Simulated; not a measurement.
Results of a calculation; reference values are marked as such.
U XXIX, 64 electrons, occupied as [Kr] 4d10 4f14 5s2 5p2 (the NIST ground configuration).

Code: a radial shooting solver on a logarithmic mesh with Libxc functionals. Model: Dirac Kohn-Sham, BLYP, spin-unpolarised, spherical densities, point nucleus; open shells fill j = l - 1/2 first.

Energy parts (Ry):
part                        energy
total                  -55508.3507
kinetic                 68273.7621
electron-nucleus      -139856.2849
Hartree                 16975.8045
exchange-correlation     -901.6324

Orbitals (lengths in bohr, moments of r in powers of bohr; <r^-3> diverges for s and p1/2):
| orbital | occ. | eigenvalue (Ry) | <r^-3> | <r^2> | <1/r> |
|---|---|---|---|---|---|
| 1s1/2 | 2 | -8571.393 | - | 0.0002613 | 123.1 |
| 2s1/2 | 2 | -1646.380 | - | 0.003849 | 31.10 |
| 2p1/2 | 2 | -1589.378 | - | 0.002654 | 30.98 |
| 2p3/2 | 4 | -1307.640 | 35360 | 0.003818 | 22.80 |
| 3s1/2 | 2 | -456.1866 | - | 0.02486 | 11.32 |
| 3p1/2 | 2 | -430.3964 | - | 0.02234 | 11.21 |
| 3p3/2 | 4 | -365.3020 | 8796 | 0.02843 | 9.046 |
| 3d3/2 | 4 | -324.7086 | 1567 | 0.02131 | 8.951 |
| 3d5/2 | 6 | -311.4805 | 1206 | 0.02293 | 8.515 |
| 4s1/2 | 2 | -155.3965 | - | 0.1141 | 4.881 |
| 4p1/2 | 2 | -143.7620 | - | 0.1136 | 4.769 |
| 4p3/2 | 4 | -126.4935 | 2368 | 0.1398 | 4.029 |
| 4d3/2 | 4 | -108.0109 | 398.4 | 0.1378 | 3.860 |
| 4d5/2 | 6 | -104.7908 | 299.2 | 0.1458 | 3.709 |
| 4f5/2 | 6 | -80.51958 | 75.28 | 0.1347 | 3.467 |
| 4f7/2 | 8 | -79.65570 | 70.59 | 0.1384 | 3.411 |
| 5s1/2 | 2 | -71.38077 | - | 0.4282 | 2.353 |
| 5p1/2 | 2 | -66.48609 | - | 0.4494 | 2.270 |
| 5p3/2 | 0 | -61.24121 | 742.5 | 0.5276 | 2.020 |

The highest occupied level is 5p1/2 at -904.59 eV. The density falls to 0.001 e/bohr^3 at r = 1.40 bohr. Summed over all electrons, <r^2> = 6.571 bohr^2, which gives a Langevin (diamagnetic) susceptibility term of -5.2 x 10^-6 cm^3/mol.

Cost: the calculation behind this needed 0.16 s on one thread (processor not recorded).
